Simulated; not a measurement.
Reactions of CH₃ClGeO, SMILES `C[O][Ge][Cl]`.

Calculated with an electronic-structure code (gas phase, PBE0-D4/def2-TZVP geometries, no zero-point term in ΔE). CBS: MP2 limit from def2 TZ/QZ plus the TZ coupled-cluster correction, frozen cores. This one scheme is used for every species. Functionals use def2-TZVPP. def2 core potentials past Kr. For Ge, Sn outer-core shells are correlated without core-valence functions, which leaves a few kJ/mol of doubt a bond. Scalar relativity is left out up to krypton. Each species was taken in one conformer, which may not be the lowest.

```csv
reaction,r2SCAN-D4 (eV),PBE-D4 (eV),CCSD(T)/CBS(def2) (eV)
`C[O][Ge][Cl]` + `NC[SiH2]S` → `[SH][Ge][Cl]` + `CO[SiH2]CN`,-0.32,-0.28,-0.31
`C[O][Ge][Cl]` + ethane → `C[CH2][Ge][O]C` + HCl,1.74,1.71,1.61
`C[O][Ge][Cl]` + `B1CN[SiH2]1` → `CN1CB[SiH2]1` + `[OH][Ge][Cl]`,-0.33,-0.35,-0.33
`C[O][Ge][Cl]` + `C[O][Ge][F]` → `[F][Ge][Cl]` + `C[O][Ge][O]C`,0.20,0.20,0.20
`C[O][Ge][Cl]` + `C[SiH](F)[SnH3]` → `C[O][Ge][F]` + `C[SiH](Cl)[SnH3]`,0.37,0.34,0.37
`C[O][Ge][Cl]` + `N[SiH2][SiH](O)F` → `C[O][Ge][NH2]` + `O[SiH](F)[SiH2]Cl`,0.16,0.21,0.13
`C[O][Ge][Cl]` + `CO[SiH](C#N)OC` → `C[O][Ge][O]C` + `CO[SiH](Cl)C#N`,0.46,0.42,0.45
```

Largest T1 diagnostic: 0.015, for `C[O][Ge][F]`.

Wall times of runs on species here: PBE0-D4/def2-TZVP vibrational analysis (14 runs), 1.5 s to 3.2 min each. They ran on 2 to 4 threads of various AMD EPYC and Arm Neoverse processors (where recorded), plus one NVIDIA H100 GPU for one of the runs. Some shared hosts and GPUs; development build.
